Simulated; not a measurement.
All-electron atom: the californium ion Cf69+ in [Ar] 3d10 4s0.75 4f0.25 (fractional occupations, a model configuration).

All-electron calculation, scalar-relativistic Kohn-Sham, SOGGA, spin-polarised, spherical densities, point nucleus; open shells are filled with parallel spins first (spin-orbit coupling, left out, can overturn this in heavy ions). Program: a radial shooting solver on a logarithmic mesh with Libxc functionals.

Energy parts (hartree):
total: -28490.2418
kinetic: 35425.2839
electron-nucleus: -67644.0499
Hartree: 4069.6080
exchange-correlation: -341.0839

Orbitals (lengths in bohr, moments of r in powers of bohr):
[
 {"orbital": "1s up", "occ.": "1", "eigenvalue (hartree)": "-5161.955", "<1/r>": "139.0"},
 {"orbital": "1s down", "occ.": "1", "eigenvalue (hartree)": "-5161.891", "<1/r>": "139.0"},
 {"orbital": "2s up", "occ.": "1", "eigenvalue (hartree)": "-1124.322", "<1/r>": "32.83"},
 {"orbital": "2s down", "occ.": "1", "eigenvalue (hartree)": "-1124.282", "<1/r>": "32.83"},
 {"orbital": "2p up", "occ.": "3", "eigenvalue (hartree)": "-942.2324", "<1/r>": "26.27"},
 {"orbital": "2p down", "occ.": "3", "eigenvalue (hartree)": "-942.1950", "<1/r>": "26.27"},
 {"orbital": "3s up", "occ.": "1", "eigenvalue (hartree)": "-405.1093", "<1/r>": "12.25"},
 {"orbital": "3s down", "occ.": "1", "eigenvalue (hartree)": "-405.0156", "<1/r>": "12.25"},
 {"orbital": "3p up", "occ.": "3", "eigenvalue (hartree)": "-354.5668", "<1/r>": "10.44"},
 {"orbital": "3p down", "occ.": "3", "eigenvalue (hartree)": "-354.4617", "<1/r>": "10.45"},
 {"orbital": "3d up", "occ.": "5", "eigenvalue (hartree)": "-317.3493", "<1/r>": "9.611"},
 {"orbital": "3d down", "occ.": "5", "eigenvalue (hartree)": "-317.2619", "<1/r>": "9.614"},
 {"orbital": "4s up", "occ.": "0.75", "eigenvalue (hartree)": "-202.7839", "<1/r>": "6.049"},
 {"orbital": "4s down", "occ.": "0", "eigenvalue (hartree)": "-202.3786", "<1/r>": "6.052"},
 {"orbital": "4p up", "occ.": "0", "eigenvalue (hartree)": "-183.6117", "<1/r>": "5.370"},
 {"orbital": "4p down", "occ.": "0", "eigenvalue (hartree)": "-183.1988", "<1/r>": "5.373"},
 {"orbital": "4d up", "occ.": "0", "eigenvalue (hartree)": "-168.8021", "<1/r>": "5.003"},
 {"orbital": "4d down", "occ.": "0", "eigenvalue (hartree)": "-168.3979", "<1/r>": "5.007"},
 {"orbital": "4f up", "occ.": "0.25", "eigenvalue (hartree)": "-157.6743", "<1/r>": "4.714"},
 {"orbital": "4f down", "occ.": "0", "eigenvalue (hartree)": "-157.3313", "<1/r>": "4.721"},
 {"orbital": "5s up", "occ.": "0", "eigenvalue (hartree)": "-121.5916", "<1/r>": "3.609"},
 {"orbital": "5f up", "occ.": "0", "eigenvalue (hartree)": "-100.0531", "<1/r>": "2.973"}
]

The highest occupied level is 4f up at -4290.5 eV. The configuration is held as typed, so some empty levels lie below it. Spin moment in Bohr magnetons: 1. The density falls to 0.001 e/bohr^3 at r = 0.63 bohr.

The run behind this took 0.35 s of wall time on one thread (processor not recorded).
